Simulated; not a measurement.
A geometry optimisation was started from the structure below. Hf(OH)4 (intended: bonds 4 Hf–O, 4 H–O), all coordinates scaled by 0.88.

```xyz
9

Hf     0.0277    -0.1881    -0.0311
O      1.3600    -0.3862    -0.9757
H      1.8903     0.2758    -0.9962
O      0.3896     0.0107     1.5604
H      0.3069     0.8250     1.7857
O     -0.5431     1.2717    -0.5344
H     -0.9511     1.2184    -1.2792
O     -1.1529    -1.3311    -0.1379
H     -1.3274    -1.6962     0.6083
```
Charge 0, spin multiplicity 3.

Problem. Does this structure survive relaxation with PBE/def2-TZVP with def2 ECPs, unrestricted, and what comes out?

Solution. After 50 energy evaluations the energy has fallen by 318.4 kcal/mol and the molecule survives as Hf(OH)4, with its four Hf–O and four O–H bonds. The Hf···H contacts, short enough in the squeezed start to be counted as bonds by distance, open up: Hf1–H3 (2.15 → 2.74 Å), Hf1–H5 (2.10 → 2.87 Å), Hf1–H7 (2.12 → 2.74 Å), Hf1–H9 (2.13 → 2.87 Å). The end point (C2): minimum.

Final geometry:
```xyz
9

Hf    -0.1053    -0.1639     0.2962
O      1.4033     0.1605    -1.2137
H      1.8605     1.0272    -1.2001
O      0.9314    -0.1442     1.9306
H      1.2563     0.0664     2.8110
O     -0.5182     1.2357    -1.2948
H     -0.6668     0.8568    -2.1862
O     -1.7605    -1.1608     0.4106
H     -2.4007    -1.8777     0.4463
```

Another start of this set ends 1.81 kcal/mol lower at this level (same bonds; that end against this one: sorted bond angles differing by up to 15°; H–O–Hf–O torsions 7/8/17/37/38° against 64/65/67/71°; C2). At the end point <S²> = 2.00. Spin–orbit coupling is left out, which matters for heavy atoms. The multiplicity was held at 3, so this is an excited state: Hf(OH)4 is a d⁰ Hf(IV) compound with a closed-shell singlet ground state, which was not computed here. Bonds are judged by distance (1.2 times the sum of covalent radii, 1.32 for bridging hydrogen, 1.5 where pieces are held stiffly; atoms across a flat four-ring of two O, N, S or halogen bridges, and doubly bridged s-block atoms, are not joined).
